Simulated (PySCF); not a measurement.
## Spin states and ions at one geometry of [Bi(CN)2]+

PySCF 2.14.0, RKS TPSS, Bi def2-SVP with ECP60, C def2-SVP, N def2-SVP; non-relativistic Hamiltonian with scalar-relativistic core potentials where named; density fitting; no spin-orbit coupling; singlets restricted, open shells unrestricted. The geometry is relaxed for charge +1, singlet, vacuum:

```xyz
5

Bi    0.6586    1.2882    0.0000
C    -0.0362   -0.0707    1.5776
N    -0.3809   -0.7449    2.4813
C    -0.0362   -0.0707   -1.5776
N    -0.3809   -0.7449   -2.4813
```

Energies count from the relaxed state; an electron taken off or put on is at rest in vacuum. Charges and spins are Mulliken's.

```tsv
state	energy (eV)	spin squared	charge on Bi1 (e)	spin on Bi1 (e)	dipole about the centre of mass (D)
charge +1, singlet, vacuum	0.00	0.00	1.32	0.00	3.88
charge +2, doublet, vacuum	16.67	0.76	1.66	0.07	0.44
```

**Question.** What does the state charge +1, triplet, vacuum give?

**Answer.** energy (eV) 2.01, spin squared 2.01, charge on Bi1 (e) 1.04, spin on Bi1 (e) 1.07, dipole about the centre of mass (D) 1.83.

With an electron taken off (doublet) the charges change, summed by element, by Bi +0.35 e, C +0.25 e, N +0.40 e. The vertical ionisation energy is 16.67 eV, against −ε(HOMO) = 13.75 eV of the relaxed state. The level lies 2.9 eV too high, as is usual for semilocal functionals and global hybrids, which keep a self-interaction error.

Open shells may have lower solutions than those found. Hard to converge, so the more doubtful: charge +2, doublet, vacuum.

No frequency check is given that shows the relaxed geometry to be a minimum.

Timing: 4 timed runs behind this (inputs of 5 atoms) took 3.4 to 46 s of wall time each, on 2 threads of AMD EPYC 9R45 (Zen 5). The hosts were shared with other jobs.
